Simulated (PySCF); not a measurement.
Start geometry of TaCp2(NCS)2 (`S=C=[N][Ta+2]12345678([N]=C=S)(<-[cH]9[cH]->1[cH]->2[cH-]->3[cH]->49)<-[cH]1[cH]->5[cH]->6[cH-]->7[cH]->81`) [radical] from GFN1-xTB (Å):
```
atom  x, y, z in Å
Ta1    0.1412   -0.0758    0.0279
C2    -1.8020    0.1254    1.3719
C3    -0.9453    1.1505    1.7415
C4     0.3540    0.5272    2.3119
C5     0.0536   -0.8857    2.2279
C6    -1.1949   -1.1023    1.6396
H7    -2.7663    0.2839    1.0212
H8    -1.0370    2.2376    1.7574
H9     1.1012    1.0405    2.8165
H10    0.7407   -1.6256    2.6539
H11   -1.6767   -2.0942    1.5527
C12   -1.6480   -0.5881   -1.4530
C13   -0.5465   -1.1114   -1.9700
C14    0.3578   -0.0597   -2.2396
C15   -0.2972    1.1097   -2.0192
C16   -1.5545    0.8654   -1.4937
H17   -2.5488   -1.1110   -1.2061
H18   -0.2845   -2.1754   -2.0807
H19    1.3826   -0.1826   -2.6999
H20    0.0147    2.1576   -2.2090
H21   -2.3887    1.5301   -1.3083
N22    1.5801    1.3392    0.0116
C23    2.3308    2.3539   -0.1234
S24    3.2967    3.5385   -0.2031
N25    1.6007   -1.4368    0.0258
C26    2.2791   -2.2764   -0.0517
S27    3.3045   -3.5804   -0.0816
```

Task: What comes out of this run: PBE0-D3(BJ)/def2-SVP geometry optimisation, gas phase, def2 core potentials past Kr (PySCF)?

Result: 
```
atom  x, y, z in Å
Ta1    0.071   -0.002   -0.012
C2    -1.794    0.168    1.439
C3    -0.896    1.210    1.805
C4     0.259    0.592    2.366
C5     0.081   -0.802    2.332
C6    -1.179   -1.082    1.740
H7    -2.795    0.303    1.033
H8    -1.070    2.281    1.717
H9     1.151    1.111    2.711
H10    0.815   -1.544    2.639
H11   -1.608   -2.072    1.588
C12   -1.757   -0.568   -1.525
C13   -0.574   -1.148   -2.031
C14    0.313   -0.088   -2.380
C15   -0.347    1.143   -2.117
C16   -1.616    0.849   -1.576
H17   -2.627   -1.112   -1.161
H18   -0.360   -2.212   -2.113
H19    1.323   -0.202   -2.768
H20    0.074    2.136   -2.261
H21   -2.356    1.580   -1.254
N22    1.611    1.354   -0.026
C23    2.462    2.189   -0.025
S24    3.583    3.318   -0.025
N25    1.488   -1.485   -0.023
C26    2.278   -2.379   -0.026
S27    3.317   -3.584   -0.027
```

The energy falls by 248.1 kJ/mol over 15 energy and gradient evaluations, the largest force component goes from 0.2681 to 4.5e-04 Eh/bohr, and the atoms move by 0.121 Å rms after alignment. The bond that changes most is Ta1–C5 (ends: tantalum bonded to 10 C and 2 N; carbon bonded to 2 C, Ta and H), which lengthens by 0.131 Å. Bonds longer at the end by more than 0.005 Å: 23 of 36; shorter: 11. Among the angles that change most is Ta1–C4–H9, from 131.2° to 119.0°. Among the dihedrals that turn most is Ta1–C3–C4–H9, from 128° to 112°. Rotational constants go from 363.6, 321.7, 248.6 to 335.4, 323.5, 245.0 MHz. The orientation of the end geometry is arbitrary; only internal coordinates are fixed.

The run used 314 basis functions and 117 SCF cycles in all.

Not checked by PBE0-D3(BJ)/def2-SVP frequencies. ⟨S²⟩ = 0.757 (exact for a doublet: 0.75).

Run time: the PBE0-D3(BJ)/def2-SVP geometry optimisation behind this (27 atoms in its input) took 50 min (wall time) on one thread of Intel Xeon Platinum 8488C, with a peak memory of 2.5 GiB. The host was shared with other jobs.
